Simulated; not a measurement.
Po32+, configuration [Kr] 4d10 4f6 (the NIST ground configuration). Method: non-relativistic Kohn-Sham, PBE, spin-polarised, spherical densities, point nucleus; open shells are filled with parallel spins first (spin-orbit coupling, left out, can overturn this in heavy ions); relativity is left out, which matters for an element this heavy; computed with a radial shooting solver on a logarithmic mesh with Libxc functionals.

Radial electron density D(r) = 4 pi r^2 rho(r):

r (bohr),D(r) (e/bohr),spin D(r)
0.001787,12.67,-0.000217
0.002015,15.50,-0.000266
0.002272,18.87,-0.000323
0.002562,22.86,-0.000392
0.002888,27.51,-0.000472
0.003256,32.88,-0.000564
0.003701,39.42,-0.000677
0.004173,46.32,-0.000796
0.004705,53.88,-0.000929
0.005305,61.98,-0.00107
0.005981,70.43,-0.00123
0.006744,78.93,-0.00139
0.007665,87.64,-0.00157
0.008642,95.01,-0.00175
0.009744,101.1,-0.00194
0.01099,105.6,-0.00215
0.01239,108.0,-0.00240
0.01408,108.4,-0.00276
0.01587,106.8,-0.00322
0.0179,104.2,-0.00387
0.02018,101.4,-0.00477
0.02275,99.87,-0.00595
0.02565,100.9,-0.00740
0.02916,105.8,-0.00906
0.03287,114.3,-0.0103
0.03706,125.6,-0.0105
0.04179,137.7,-0.00812
0.04712,147.7,-0.000761
0.05312,153.1,0.0160
0.06038,152.2,0.0532
0.06808,145.7,0.121
0.07676,136.9,0.247
0.08654,130.0,0.472
0.09758,128.6,0.862
0.1109,133.5,1.56
0.125,140.4,2.61
0.141,143.0,4.15
0.159,136.2,6.25
0.1792,119.5,8.90
0.2021,98.43,11.9
0.2297,80.80,15.1
0.259,74.94,17.6
0.292,78.29,18.9
0.3292,83.51,18.6
0.3712,82.40,16.7
0.4185,71.31,13.6
0.4756,51.53,9.58
0.5363,31.95,6.08
0.6046,16.56,3.36
0.6817,7.095,1.59
0.7686,2.477,0.633
0.8667,0.6920,0.207
0.985,0.1355,0.0489
1.111,0.02225,0.00965
1.252,0.002724,0.00141

D(r) has 4 maxima, at r = 0.0134, 0.0557, 0.139, 0.345 bohr, and minima at 0.0233, 0.0945, 0.261 bohr, inside which lie 1.93, 11.55, 30.35 electrons.

The run behind this took 0.15 s of wall time on one thread (processor not recorded).
